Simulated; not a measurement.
Reactions of C$_{2}$H$_{4}$OS (`COC=S`).

Isolated molecules relaxed with PBE0-D4/def2-TZVP; ΔE leaves out vibrations. CCSD(T)/CBS is the MP2 limit (def2-TZVPP, def2-QZVPP) plus CCSD(T) − MP2 in def2-TZVPP, frozen cores. This one scheme is used for every species, atoms too. DFT in def2-TZVPP. No spin–orbit coupling; open shells (•) take unrestricted orbitals. Spin–orbit coupling would lower the free atoms: a little for C, O, S. For Ge, Se outer-core shells are correlated without core-valence functions, so the limit isn't a true one: a few kJ/mol of doubt a bond, and 10 to 20 or more in all where bonds break to atoms. Scalar relativity is left out up to krypton. One conformer a species, not always the lowest.

| reaction | HF/CBS(def2) (kJ/mol) | B2PLYP (kJ/mol) | CCSD(T)/CBS(def2) (kJ/mol) |
| --- | --- | --- | --- |
| `COC=S` + `FCCl` → `FC(Cl)C=S` + CH₃OH | 24 | 22 | 9 |
| `COC=S` → `CC(O)=S` | -84 | -85 | -90 |
| `COC=S` → `O=CCS` | -45 | -34 | -40 |
| `COC=S` + `OCS` → `S=COCS` + CH₃OH | 3 | -1 | -3 |
| `COC=S` → `O=S1CC1` | 99 | 68 | 57 |
| `COC=S` + `[OH][GeH2][SeH]` → `C[Se][GeH2][OH]` + `OC=S` | -21 | -32 | -37 |
| `COC=S` → `CSC=O` | -71 | -74 | -74 |
| `COC=S` → `SC1CO1` | 67 | 67 | 55 |
| `COC=S` → 2 C• + 4 H• + O• + S• | 2097 | 2998 | 3023 |
| `COC=S` → `OCC=S` | 3 | 0 | -10 |

Largest T1 diagnostic: 0.018, for `OC=S`.

Wall times of runs on species here (5 to 10 atoms): PBE0-D4/def2-TZVPP single point (15 runs), 0.6 to 4.5 s each; PBE0-D4/def2-TZVP vibrational analysis (13 runs), 9.5 s to 2.5 min each. They ran on 2 to 4 threads of various AMD EPYC, Arm Neoverse and Intel Xeon processors (where recorded). Some hosts were shared, and the program was a development build.
